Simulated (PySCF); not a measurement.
TiF4, SMILES [F][Ti]([F])([F])[F], multiplicity 1. Atoms are numbered in the order given.

```xyz
5

Ti     0.0000     0.0000     0.0000
F     -1.0016     1.0016    -1.0016
F      1.0016     1.0016     1.0016
F      1.0016    -1.0016    -1.0016
F     -1.0016    -1.0016     1.0016
```
Charge 0, spin multiplicity 1.

Coordinates come from a B3LYP-D3(BJ)/def2-SVP optimisation. The multiplicity is an assumed one; other spin states were not compared. The isomer is the one that the SMILES or the coordinates give; other isomers of the formula were not compared.

All values below come from PySCF with PBE/def2-TZVP.

ESP charges are fitted to the potential on shells at 1.4 to 2.0 van der Waals radii. Atomic charges (e):

```tsv
atom	IAO	ESP fit	Löwdin	Mulliken	meta-Löwdin
Ti1	1.57	1.24	0.46	1.48	1.53
F2	-0.39	-0.31	-0.11	-0.37	-0.38
F3	-0.39	-0.31	-0.11	-0.37	-0.38
F4	-0.39	-0.31	-0.11	-0.37	-0.38
F5	-0.39	-0.31	-0.11	-0.37	-0.38
```
